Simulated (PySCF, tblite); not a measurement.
Isomers of C6H9O (doublet state), one GFN2-xTB conformer each. Single-point energies are computed at B3LYP/pcH-1 (PySCF, gas phase, no added dispersion term), electronic only. GFN2-xTB treats the open shell by occupation alone, and not every SCF solution was tested for stability.

Question: Rank them by B3LYP/pcH-1 energy, lowest first (kcal/mol).
A. `[CH3:1][C@H:2]1[CH:3]=[CH:4][CH2:5][C:6]1[OH:7]` (doublet state) with C5–C6–O7–H -169°
B. `[CH3:1][O:2][C:3]1=[CH:4][CH:5][CH2:6][CH2:7]1` (doublet state) with C1–O2–C3–C4 0°
C. `[CH2:1]=[CH:2][C@@H:3]1[CH2:4][C:5]1[O:6][CH3:7]` (doublet state) with C1–C2–C3–C4 51°, C4–C5–O6–C7 137°
D. `[O:1]=[C:2][CH:3]1[CH2:4][CH2:5][CH2:6][CH2:7]1` (doublet state) with O1–C2–C3–C4 17°, C2–C3–C4–C5 126°, C3–C4–C5–C6 -28°, C4–C5–C6–C7 42°, C5–C6–C7–C3 -39°
E. `[CH2:1]=[CH:2][C:3](=[CH2:4])[C:5]([CH3:6])[OH:7]` (doublet state) with C1–C2–C3–C4 -135°, C2–C3–C5–C6 -179°, C3–C5–O7–H 0°
F. `[CH2:1]=[C:2][C@@H:3]([CH:4]=[O:5])[CH2:6][CH3:7]` (doublet state) with C1–C2–C3–C4 -7°, C2–C3–C4–O5 93°, C2–C3–C6–C7 68°
G. `[CH3:1][C:2]1[CH2:3][CH2:4][CH2:5][C:6]1=[O:7]` (doublet state) with C1–C2–C3–C4 -165°, C2–C3–C4–C5 -26°, C3–C4–C5–C6 27°, C4–C5–C6–O7 164°
H. `[CH3:1][O:2][CH:3]=[C:4]1[CH2:5][CH:6][CH2:7]1` (doublet state) with C1–O2–C3–C4 -178°
I. `[CH2:1]=[CH:2]/[C:3]([CH3:4])=[C:5]\[O:6][CH3:7]` (doublet state) with C1–C2–C3–C4 -2°, C3–C5–O6–C7 -28°

Answer: G (0.0), D (14.2), B (22.8), E (26.0), A (28.2), F (52.4), I (62.2), H (63.8), C (69.0).

As drawn, the highest has a three-membered ring, which the lowest lacks. Neighbours under 5.0 kcal/mol apart (COC1=C[CH]CC1 and C=CC(=C)[C](C)O; C=CC(=C)[C](C)O and C[C@H]1C=CC[C]1O; C=C/C(C)=[C]\OC and COC=C1C[CH]C1) can change places with a better method, another conformer or zero-point energy. GFN2-xTB itself gives, in the same order: 0.0, 19.6, 13.1, 38.3, 27.6, 59.3, 63.4, 55.0, 64.1. Both levels put the same isomer lowest; measured from each level's own lowest isomer, the values differ by up to 12.3 kcal/mol (C=CC(=C)[C](C)O: 38.3 against 26.0).

What happens when harmonic zero-point energies from GFN2-xTB frequencies are added?

| SMILES | ZPE (kcal/mol) | electronic (kcal/mol) | with ZPE (kcal/mol) |
| --- | --- | --- | --- |
| C[C]1CCCC1=O | 83.7 | 0.0 | 0.0 |
| O=[C]C1CCCC1 | 85.1 | 14.2 | 15.6 |
| COC1=C[CH]CC1 | 83.2 | 22.8 | 22.3 |
| C=CC(=C)[C](C)O | 81.2 | 26.0 | 23.5 |
| C[C@H]1C=CC[C]1O | 82.7 | 28.2 | 27.2 |
| C=[C][C@@H](C=O)CC | 80.5 | 52.4 | 49.2 |
| C=C/C(C)=[C]\OC | 81.3 | 62.2 | 59.8 |
| COC=C1C[CH]C1 | 80.8 | 63.8 | 61.0 |
| C=C[C@@H]1C[C]1OC | 81.7 | 69.0 | 67.0 |

The zero-point energies span 4.6 kcal/mol. The order is unchanged.

Wall-clock times with 16 atoms in the input: PySCF (9 runs), 49 s to 2.4 min each. They ran on one thread of various Arm Neoverse and Intel Xeon processors. The times give a sense of scale. The hosts were shared with other jobs.
